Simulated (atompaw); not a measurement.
# An all-electron radial function and its pseudo partner (Po)

Columns: radius, all-electron u(r) and pseudo u(r) of the 6s shell (level -16.91 eV) of polonium in the configuration [Xe] 4f14 5d10 6s2 6p4; PBE, scalar-relativistic, PAW (atompaw) scheme, atompaw 4.2.0.5.

```json
{"r (bohr)": "0.090", "all-electron": "-0.1061", "pseudo": "0.0663"}
{"r (bohr)": "0.181", "all-electron": "-0.0276", "pseudo": "0.1331"}
{"r (bohr)": "0.271", "all-electron": "0.2695", "pseudo": "0.1986"}
{"r (bohr)": "0.362", "all-electron": "0.1710", "pseudo": "0.2639"}
{"r (bohr)": "0.452", "all-electron": "-0.1039", "pseudo": "0.3273"}
{"r (bohr)": "0.542", "all-electron": "-0.3277", "pseudo": "0.3890"}
{"r (bohr)": "0.633", "all-electron": "-0.4204", "pseudo": "0.4494"}
{"r (bohr)": "0.723", "all-electron": "-0.3876", "pseudo": "0.5067"}
{"r (bohr)": "0.813", "all-electron": "-0.2694", "pseudo": "0.5610"}
{"r (bohr)": "0.904", "all-electron": "-0.1034", "pseudo": "0.6125"}
{"r (bohr)": "0.994", "all-electron": "0.0751", "pseudo": "0.6594"}
{"r (bohr)": "1.085", "all-electron": "0.2486", "pseudo": "0.7022"}
{"r (bohr)": "1.175", "all-electron": "0.4013", "pseudo": "0.7396"}
{"r (bohr)": "1.265", "all-electron": "0.5293", "pseudo": "0.7714"}
{"r (bohr)": "1.356", "all-electron": "0.6323", "pseudo": "0.7975"}
{"r (bohr)": "1.446", "all-electron": "0.7089", "pseudo": "0.8169"}
{"r (bohr)": "1.537", "all-electron": "0.7633", "pseudo": "0.8298"}
{"r (bohr)": "1.627", "all-electron": "0.7972", "pseudo": "0.8359"}
{"r (bohr)": "1.717", "all-electron": "0.8143", "pseudo": "0.8351"}
{"r (bohr)": "1.808", "all-electron": "0.8177", "pseudo": "0.8277"}
{"r (bohr)": "1.898", "all-electron": "0.8099", "pseudo": "0.8141"}
{"r (bohr)": "1.988", "all-electron": "0.7933", "pseudo": "0.7948"}
{"r (bohr)": "2.079", "all-electron": "0.7698", "pseudo": "0.7701"}
{"r (bohr)": "2.169", "all-electron": "0.7415", "pseudo": "0.7415"}
{"r (bohr)": "2.260", "all-electron": "0.7093", "pseudo": "0.7093"}
{"r (bohr)": "2.350", "all-electron": "0.6751", "pseudo": "0.6751"}
```

(1) How many radial nodes do the two functions have?

(2) Is the pseudo-wave norm-conserving?

Answers

(1) The all-electron 6s function has n − l − 1 = 5 (the table is too coarse to show those close to the nucleus); the pseudo-wave has 0, since the states of the same l below it are removed with the core.

(2) No, it belongs to a PAW set: the norm inside the radius is not constrained, and the difference is carried by the augmentation charge.

Cost: the atompaw run behind this needed 6.3 s on one thread (processor not recorded).
